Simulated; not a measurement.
Trial structure: HfF(OH)3, start shape: tetrahedral.

```xyz
8

Hf    -0.1635     0.0000     0.4446
F     -0.1635     0.0000     2.8021
O      2.1453     0.0000    -0.3717
H      2.8249     0.0000     0.3205
O     -1.3179     1.9995    -0.3717
H     -1.0036     2.3342    -1.2261
O     -1.3179    -1.9995    -0.3717
H     -1.0036    -2.3342    -1.2261
```
Charge 0, spin multiplicity 1.

Q: Describe the outcome of relaxing it with PBE0/def2-TZVP with def2 ECPs, restricted as run.

A: After 13 energy evaluations the energy has fallen by 161.0 kcal/mol and the intended bonds are there, in a shape that is tetrahedral. The end point (C3v): first-order saddle, 102i cm⁻¹. The lowest imaginary mode moves mainly H8, H6, H4. The symmetry of the start probably held the run here.
Displaced along the imaginary mode, the structure relaxes by a further 0.04 kcal/mol and now the bonds are those of the previous point, in a shape that is tetrahedral (now against before: another conformation or arrangement). The end point (C3): minimum.

Final distances Hf1–F2 1.924 Å, Hf1–O3 1.923 Å, Hf1–O5 1.923 Å, Hf1–O7 1.923 Å; angles at Hf1 108, 108, 108, 111, 111, 111°.

Spin–orbit coupling is left out, which matters for heavy atoms. Bonds are judged by distance (1.2 times the sum of covalent radii, 1.32 for bridging hydrogen, 1.5 where pieces are held stiffly; atoms across a flat four-ring of two O, N, S or halogen bridges, and doubly bridged s-block atoms, are not joined).
